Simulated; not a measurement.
Values are calculated unless marked as measured or tabulated.
All-electron atom: the seaborgium ion Sg2+ in [Rn] 5f14 6d3 7s1. Code: a radial shooting solver on a logarithmic mesh with Libxc functionals. Model: Dirac Kohn-Sham, relativistic LDA (MacDonald-Vosko exchange, VWN5 correlation), spin-unpolarised, spherical densities, finite nucleus; open shells fill j = l - 1/2 first; Fermi nuclear charge, rms radius 5.97 fm (estimated from 0.836 A^(1/3) + 0.57 fm).

Radial electron density D(r) = 4 pi r^2 rho(r):

```
   r/bohr * D(r) (the largest magnitude, 212, reaches the edge; | marks zero)
  0.00143 |                  *
 0.001679 |                     *
  0.00197 |                         *
 0.002293 |                            *
 0.002691 |                                *
 0.003158 |                                    *
 0.003706 |                                       *
 0.004314 |                                          *
 0.005063 |                                             *
 0.005942 |                                              *
 0.006973 |                                              *
 0.008117 |                                             *
 0.009526 |                                           *
  0.01118 |                                         *
  0.01312 |                                       *
  0.01527 |                                       *
  0.01792 |                                         *
  0.02103 |                                            *
  0.02468 |                                                *
  0.02873 |                                                    *
  0.03372 |                                                      *
  0.03957 |                                                     *
  0.04643 |                                                 *
  0.05405 |                                             *
  0.06343 |                                             *
  0.07444 |                                                *
  0.08735 |                                                     *
   0.1017 |                                                      *
   0.1193 |                                                 *
     0.14 |                                         *
   0.1643 |                                    *
   0.1913 |                                      *
   0.2245 |                                         *
   0.2635 |                                       *
   0.3092 |                              *
     0.36 |                     *
   0.4224 |                *
   0.4957 |               *
   0.5817 |               *
   0.6772 |             *
   0.7947 |          *
   0.9326 |       *
    1.094 |     *
    1.274 |   *
    1.495 |  *
    1.755 | *
    2.059 |*
    2.397 |*
    2.813 *
    3.301 *
    3.874 *
     4.51 *
    5.292 *
     6.21 *
    7.288 *
```

D(r) has 5 maxima, at r = 0.00654, 0.0340, 0.0969, 0.232, 0.528 bohr, and minima at 0.0147, 0.0595, 0.168, 0.469 bohr, inside which lie 2.17, 10.64, 30.38, 63.89 electrons.

Run time: the run behind this needed 0.24 s on one thread (processor not recorded).
